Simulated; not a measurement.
Consider the ligand exchange at a B–S bond: `CBSCN` + HCl → `CBCl` + `NCS`.

Gas-phase electronic energies from the program, PBE0-D4/def2-TZVP geometries. CBS: MP2 limit from def2 TZ/QZ plus the TZ coupled-cluster correction, frozen cores. This one scheme is used for every species. Functionals use def2-TZVPP. B3LYP here is the variant with VWN-RPA as its local correlation; programs differ in this. Each species was taken in one conformer, which may not be the lowest.

`CBSCN`:

Z-matrix (Å, degrees):
```
C
B 1 1.560
H 1 1.096 2 109.7
H 1 1.091 2 114.8 3 -122.3
H 1 1.096 2 109.7 3 115.2
S 2 1.769 1 121.3 3 122.2
H 2 1.202 1 121.1 3 -57.7
C 6 1.855 2 103.0 1 -178.4
N 8 1.425 6 116.9 2 73.8
H 8 1.089 6 106.6 2 -49.6
H 8 1.091 6 104.7 2 -164.3
H 9 1.012 8 111.1 6 -62.5
H 9 1.012 8 111.7 6 58.1
```

HCl:

Cartesian coordinates in Å:
```
Cl -0.412 0.191 0.450
H 0.412 -0.191 -0.450
```

`CBCl`:

Cartesian coordinates in Å:
```
C -0.434 0.567 -0.098
B 0.537 -0.634 0.015
Cl 0.548 -1.680 1.418
H -1.117 0.685 0.743
H -1.013 0.483 -1.025
H 0.152 1.487 -0.214
H 1.326 -0.908 -0.839
```

`NCS`:

```xyz
8

N     0.655    0.115    0.924
C    -0.484    0.140    0.036
S    -0.080    0.798   -1.601
H     0.375   -0.189    1.850
H     1.362   -0.526    0.588
H    -1.226    0.834    0.438
H    -0.988   -0.823   -0.115
H     0.387   -0.349   -2.121
```

```json
{"level": "B3LYP-D4", "ΔE (kJ/mol)": "15.8"}
{"level": "B2PLYP", "ΔE (kJ/mol)": "12.1"}
```

Problem. What does CCSD(T)/CBS give? (Best estimate.)

Solution. The program gave: +14.6 kJ/mol. The listed levels differ from it by 1.2, -2.5 kJ/mol.

Largest T1 diagnostic among the species: 0.013.

The D4 term adds +6.0 kJ/mol with B3LYP and +3.5 kJ/mol with PBE0; it sums over pairs of atoms, weighted by their polarisabilities, and B3LYP, whose exchange is more repulsive, gets the larger term. In def2-TZVPP, CCSD(T) changes the Hartree–Fock value by +20.6 kJ/mol (the triples alone add +4.2 kJ/mol) and MP2 changes it by +21.4 kJ/mol.

CCSD(T)/CBS has its own doubt, a few kJ/mol and more with outer-core shells, so smaller differences from it don't rank the levels.

Wall times of runs on species here (2 to 13 atoms): PBE0-D4/def2-TZVPP single point (4 runs), 0.2 to 2.5 s each on 2 to 4 threads; B3LYP-D4/def2-TZVPP single point (4 runs), 0.25 to 4.1 s each on 2 to 4 threads; PBE0-D4/def2-TZVP relaxation (4 runs), 0.65 to 41 s each on 2 to 4 threads; CCSD(T)/def2-TZVPP single point (4 runs), 0.25 s to 2.8 min each on 2 to 4 threads; PBE0-D4/def2-TZVP vibrational analysis (3 runs), 1.5 to 53 s each on 2 threads. The processor was Arm Neoverse V2 (where recorded). Some hosts were shared, so the times are rough. The program was a development build.
